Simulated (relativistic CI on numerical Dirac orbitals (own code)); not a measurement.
# Energy levels of Md LXXIV

Method of calculation: Dirac-Coulomb-Breit CI, KLI orbitals optimised for each configuration, QED by a radiative potential, unscaled Slater integrals (own radial code, finite nucleus).

CI space (outside the closed core [Ne]): 3s2.3p6.3d10, 3s2.3p6.3d9.4s, 3s2.3p6.3d9.4p, 3s2.3p6.3d9.4d, 3s2.3p5.3d10.4s, 3s2.3p6.3d9.4f, 3s2.3p6.3d8.4s2, 3s2.3p5.3d10.4p, 3s2.3p6.3d8.4s.4p, 3s2.3p5.3d10.4d, 3s2.3p6.3d9.5s, 3s2.3p6.3d8.4s.4d, 3s2.3p6.3d8.4p2, 3s2.3p5.3d10.4f, 3s2.3p5.3d9.4s2, 3s.3p6.3d10.4s. Levels of other configurations are missing.

```
No.    Configuration  Term  J   E (Ry)    %  Landé g  Lifetime (s)
  1     3s2.3p6.3d10    1S  0    0.000  100                       
  2   3s2.3p6.3d9.4s    3D  3  241.171  100    1.312              
  3   3s2.3p6.3d9.4s    1D  2  241.407   59    1.044      1.58e-11
  4   3s2.3p6.3d9.4p   3P°  2  253.833   49    1.270      9.86e-12
  5   3s2.3p6.3d9.4p   3F°  3  253.928   45    1.088      9.74e-12
  6   3s2.3p6.3d9.4s    3D  1  262.747  100    0.472      4.81e-09
  7   3s2.3p6.3d9.4s    3D  2  262.875   59    1.076      2.02e-11
  8   3s2.3p6.3d9.4p   3F°  2  275.348   75    0.742      9.85e-12
  9   3s2.3p6.3d9.4p   3D°  1  275.807   50    0.812      2.15e-14
 10   3s2.3p6.3d9.4p   3F°  4  293.997  100    1.231      1.23e-13
 11   3s2.3p6.3d9.4p   1D°  2  294.159   47    1.189      1.33e-13
 12   3s2.3p6.3d9.4p   1P°  1  294.287   60    1.083      1.30e-14
 13   3s2.3p6.3d9.4p   3D°  3  294.600   71    1.220      1.19e-13
 14  3s2.3p5.3d10.4s   3P°  2  306.360   99    1.473      1.31e-13
 15  3s2.3p5.3d10.4s   1P°  1  306.786   65    1.137      8.80e-15
 16   3s2.3p6.3d9.4d    3P  1  310.844   46    1.519      1.46e-13
 17   3s2.3p6.3d9.4d    3G  4  311.575   51    1.029      1.01e-13
 18   3s2.3p6.3d9.4d    3D  2  311.672   49    1.159      1.14e-13
 19   3s2.3p6.3d9.4d    3F  3  312.053   49    1.067      9.81e-14
 20   3s2.3p6.3d9.4p   3P°  0  315.259  100               1.25e-13
 21   3s2.3p6.3d9.4p   3F°  3  315.732   53    1.048      1.22e-13
 22   3s2.3p6.3d9.4p   3P°  1  315.749   51    1.033      5.36e-14
 23   3s2.3p6.3d9.4p   3D°  2  316.083   53    1.050      1.18e-13
 24   3s2.3p6.3d9.4d    1P  1  319.005   39    1.206      2.18e-13
 25  3s2.3p5.3d10.4p    3D  2  319.210   49    1.140      1.16e-13
 26   3s2.3p6.3d9.4d    3G  5  319.320  100    1.183      8.92e-13
 27  3s2.3p5.3d10.4p    3P  1  319.420   32    1.429      1.47e-13
 28   3s2.3p6.3d9.4d    3D  3  319.817   61    1.181      8.76e-13
 29   3s2.3p6.3d9.4d    1D  2  319.975   48    1.176      6.72e-13
 30   3s2.3p6.3d9.4d    3F  4  320.028   80    1.184      8.54e-13
 31   3s2.3p6.3d9.4d    3P  0  323.005   67               4.97e-13
 32   3s2.3p6.3d9.4d    3G  3  333.061   82    0.780      1.00e-13
 33   3s2.3p6.3d9.4d    3D  1  333.079   55    0.793      1.03e-13
 34   3s2.3p6.3d9.4d    3F  2  333.784   66    0.783      9.52e-14
 35   3s2.3p6.3d9.4f   3P°  0  336.456  100               1.29e-12
 36   3s2.3p6.3d9.4f   3P°  1  336.896   66    1.144      2.86e-13
 37   3s2.3p6.3d9.4f   3H°  5  337.211   52    1.009      1.23e-12
 38   3s2.3p6.3d9.4d    1S  0  337.254   66               8.34e-14
 39   3s2.3p6.3d9.4f   3D°  2  337.464   54    1.048      1.22e-12
 40   3s2.3p6.3d9.4f   3F°  3  337.802   54    1.037      1.20e-12
 41   3s2.3p6.3d9.4f   3G°  4  337.883   51    1.014      1.18e-12
 42   3s2.3p6.3d9.4f   3H°  6  339.532  100    1.151      2.39e-12
 43   3s2.3p6.3d9.4f   1D°  2  339.729   54    1.103      2.25e-12
 44   3s2.3p6.3d9.4f   3F°  4  340.262   65    1.144      2.31e-12
 45   3s2.3p6.3d9.4f   3G°  5  340.438   83    1.151      2.27e-12
 46   3s2.3p6.3d9.4f   1F°  3  340.518   47    1.121      2.23e-12
 47   3s2.3p6.3d9.4d    3P  1  340.772   51    1.469      8.86e-13
 48   3s2.3p6.3d9.4d    3G  4  341.073   49    1.034      8.82e-13
 49   3s2.3p6.3d9.4d    3D  2  341.319   50    1.148      8.10e-13
 50   3s2.3p6.3d9.4d    3F  3  341.520   50    1.070      8.57e-13
 51   3s2.3p6.3d9.4f   1P°  1  342.842   44    0.930      8.13e-16
 52   3s2.3p6.3d9.4f   3H°  4  358.759   84    0.817      1.22e-12
 53   3s2.3p6.3d9.4f   3F°  2  359.078   52    0.863      1.21e-12
 54  3s2.3p5.3d10.4p    3D  3  359.129  100    1.315      6.81e-14
 55  3s2.3p5.3d10.4p    1P  1  359.148   56    1.310      7.09e-14
 56   3s2.3p6.3d9.4f   3G°  3  359.663   70    0.821      1.17e-12
 57  3s2.3p5.3d10.4p    3P  2  359.729   67    1.316      6.71e-14
 58   3s2.3p6.3d9.4f   3P°  2  361.107   49    1.278      2.31e-12
 59   3s2.3p6.3d9.4f   3H°  5  361.433   47    1.026      2.32e-12
 60   3s2.3p6.3d9.4f   1P°  1  361.572   56    0.914      6.13e-16
 61   3s2.3p6.3d9.4f   3F°  3  361.833   42    1.134      2.27e-12
 62   3s2.3p6.3d9.4f   3G°  4  361.980   46    1.064      2.26e-12
 63  3s2.3p5.3d10.4p    1S  0  362.231   63               6.84e-14
 64  3s2.3p5.3d10.4d   3P°  0  376.320  100               6.46e-14
 65  3s2.3p5.3d10.4d   3P°  1  376.786   57    1.080      1.59e-14
 66  3s2.3p5.3d10.4d   3F°  3  376.803   53    1.047      6.05e-14
 67  3s2.3p5.3d10.4d   3D°  2  377.196   54    1.053      6.12e-14
 68  3s2.3p5.3d10.4d   3F°  4  384.585  100    1.234      1.32e-13
 69  3s2.3p5.3d10.4d   1D°  2  384.853   47    1.195      1.37e-13
 70  3s2.3p5.3d10.4d   1P°  1  384.858   62    1.070      1.84e-15
```

Energies count from the lowest computed level; ° marks odd parity; lifetimes are radiative, by E1, M1, E2, M2 decay to levels of this space only; some are left blank where a channel outside the calculation adds to the decay or the decay crosses a small, uncertain gap.

The mean weight of the leading LS term, summed over parents, in these 70 levels is 64 %, and that of the leading jj configuration (from the same eigenvectors) 98 %, so jj coupling describes them better and the LS labels are nominal.

At this charge energies of transitions that change n are usually good to better than 1 %, and those within a shell (Δn = 0) to a few per cent.

LS names give the leading component of a level, which can be under half, so a name can repeat, a term be missing and a line seem to break the LS rules.

The run behind this took 0.63 s of wall time on one thread (processor not recorded).
